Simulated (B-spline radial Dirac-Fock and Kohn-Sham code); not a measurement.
**K-line shifts caused by a second vacancy in Hs⁷³⁺**

System: hassium as Hs⁷³⁺, configuration [Ar] 3d10 4s2 4p5 (predicted ground configuration).

Level of theory: Dirac-Fock (average of configuration) total-energy differences with a finite nucleus, the Breit interaction including its frequency dependence, and self-energy and vacuum-polarisation corrections; a radial B-spline solver. Each two-hole energy is an average over J within one jj subconfiguration, not an observable level; in light atoms, where LS coupling holds, the j-resolved values are not observed lines, and for a K spectator the Kα1 hypersatellite is nearly forbidden. No correlation.

Lines without a spectator: Kα2 (K-L2) 139358.6 eV, Kβ3 (K-M2) 164482.4 eV. Shifts in eV with one spectator hole (a dash: not computed, or left out as unreliable):

```
spectator hole      Kα2      Kβ3
        K (1s)  +1922.7  +2571.3
    L2 (2p1/2)   +306.6        –
    M2 (3p1/2)        –   +144.9
    M4 (3d3/2)    +6.47        –
    M5 (3d5/2)    -0.25        –
```
